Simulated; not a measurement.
Ionisation ladder of lanthanum, from La I to La XXII. Each ion is in the ground configuration listed by NIST, and IE = E(next ion) - E(this ion). Calculated with a radial shooting solver on a logarithmic mesh with Libxc functionals: scalar-relativistic Kohn-Sham, LDA (Slater exchange, VWN5 correlation), spin-polarised, spherical densities, finite nucleus; open shells are filled with parallel spins first (spin-orbit coupling, left out, can overturn this in heavy ions); Fermi nuclear charge, rms radius 4.855 fm.

species	configuration	E (hartree)	IE, Delta-SCF (eV)	IE, NIST (eV)	kind	error (eV)
La I	[Xe] 5d1 6s2	-8486.5269	5.922	5.577	exp.	+0.346
La II	[Xe] 5d2	-8486.3093	11.337	11.185	exp.	+0.152
La III	[Xe] 5d1	-8485.8926	19.247	19.177	exp.	+0.070
La IV	[Xe]	-8485.1853	50.821	50.0	semi-emp.	+0.871
La V	[Kr] 4d10 5s2 5p5	-8483.3177	62.928	62	semi-emp.	+1.328
La VI	[Kr] 4d10 5s2 5p4	-8481.0051	75.341	74	theory	+1.341
La VII	[Kr] 4d10 5s2 5p3	-8478.2364	91.314	88	theory	+3.314
La VIII	[Kr] 4d10 5s2 5p2	-8474.8807	104.93	105	theory	-0.1
La IX	[Kr] 4d10 5s2 5p1	-8471.0244	118.72	119	theory	-0.3
La X	[Kr] 4d10 5s2	-8466.6615	153.84	151	semi-emp.	+2.4
La XI	[Kr] 4d10 5s1	-8461.0080	170.71	168.8	semi-emp.	+1.9
La XII	[Kr] 4d10	-8454.7344	277.39	275	theory	+2.4
La XIII	[Kr] 4d9	-8444.5404	305.93	303	theory	+2.9
La XIV	[Kr] 4d8	-8433.2977	335.10	332	theory	+3.1
La XV	[Kr] 4d7	-8420.9829	364.87	364	theory	+0.9
La XVI	[Kr] 4d6	-8407.5743	395.16	393	theory	+2.2
La XVII	[Kr] 4d5	-8393.0523	433.88	431	theory	+2.9
La XVIII	[Kr] 4d4	-8377.1075	466.11	464	theory	+2.1
La XIX	[Kr] 4d3	-8359.9782	498.91	498	theory	+0.9
La XX	[Kr] 4d2	-8341.6437	532.23	533	theory	-0.8
La XXI	[Kr] 4d1	-8322.0847	566.03	566	theory	0.0
La XXII	[Kr]	-8301.2835	704.51	696	theory	+8.5

Reference values: NIST Atomic Spectra Database (exp. = measured, semi-emp. = semi-empirical, theory = theoretical value adopted there). Errors are taken from the NIST values before rounding. The ionisation energy per charge of the ion left behind rises most, in proportion, at La IV ([Xe]), from 6.416 to 12.705 eV. Against the entries that are not theoretical the mean signed error is +2.1 % and the largest +6.2 %. Open shells are spherical and high-spin; term and fine-structure splittings are not resolved. Spin-orbit splitting is averaged out at the scalar-relativistic level.

Cost: 23 timed runs behind this needed 0.13 to 0.22 s of wall time each (median 0.16 s), on one thread (processor not recorded).
